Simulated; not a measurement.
Values are calculated unless marked as measured or tabulated.
Sg14+, 92 electrons, occupied as [Rn] 5f6 (the NIST ground configuration). Code: a radial shooting solver on a logarithmic mesh with Libxc functionals. Model: Dirac Kohn-Sham, LB94 model potential, spin-unpolarised, spherical densities, finite nucleus; open shells fill j = l - 1/2 first; Fermi nuclear charge, rms radius 5.97 fm (estimated from 0.836 A^(1/3) + 0.57 fm).

Normalised radial functions P(r) = r R(r) (large component), r in bohr:

r,5d5/2,6s1/2
0.0006267,0.0000,0.1052
0.0007237,0.0000,0.1139
0.0008358,0.0000,0.1230
0.0009653,0.0000,0.1324
0.001106,0.0000,0.1415
0.001277,0.0001,0.1513
0.001475,0.0001,0.1609
0.00169,0.0001,0.1698
0.001952,0.0002,0.1785
0.002254,0.0003,0.1863
0.002603,0.0005,0.1927
0.002982,0.0007,0.1968
0.003444,0.0011,0.1987
0.003977,0.0016,0.1972
0.004557,0.0024,0.1920
0.005263,0.0035,0.1815
0.006078,0.0052,0.1649
0.007019,0.0077,0.1415
0.008042,0.0110,0.1124
0.009287,0.0160,0.0738
0.01073,0.0231,0.0273
0.01229,0.0324,-0.0230
0.01419,0.0461,-0.0813
0.01639,0.0648,-0.1415
0.01893,0.0901,-0.1989
0.02169,0.1215,-0.2448
0.02504,0.1642,-0.2773
0.02892,0.2178,-0.2850
0.03314,0.2788,-0.2625
0.03827,0.3533,-0.2021
0.0442,0.4343,-0.1037
0.05104,0.5147,0.0255
0.05848,0.5798,0.1608
0.06753,0.6221,0.2929
0.07799,0.6187,0.3807
0.08936,0.5560,0.3932
0.1032,0.4131,0.3104
0.1192,0.1888,0.1290
0.1376,-0.1002,-0.1178
0.1577,-0.3963,-0.3513
0.1821,-0.6749,-0.5170
0.2103,-0.8452,-0.5232
0.241,-0.8471,-0.3507
0.2783,-0.6463,-0.0115
0.3214,-0.2497,0.3838
0.3712,0.2726,0.6839
0.4252,0.7790,0.7547
0.4911,1.2117,0.5446
0.5672,1.4475,0.0870
0.6498,1.4589,-0.4451
0.7504,1.2784,-0.9417
0.8667,0.9797,-1.2275
1.001,0.6576,-1.2498
1.147,0.3978,-1.0702
1.324,0.2022,-0.7695
1.529,0.0871,-0.4661
1.752,0.0330,-0.2453
2.024,0.0096,-0.1021
2.337,0.0022,-0.0339
2.699,0.0004,-0.0087
3.092,0.0001,-0.0018
3.571,0.0000,-0.0003

5d5/2: eigenvalue -472.78 eV, 2 radial nodes at r = 0.131, 0.345 bohr, <r> = 0.648 bohr, 90 % of the charge inside 0.929 bohr. 6s1/2: eigenvalue -349.19 eV, 5 radial nodes at r = 0.0116, 0.0497, 0.129, 0.279, 0.580 bohr, <r> = 0.972 bohr, 90 % of the charge inside 1.35 bohr.

Run time: the run behind this took 0.23 s of wall time on one thread (processor not recorded).
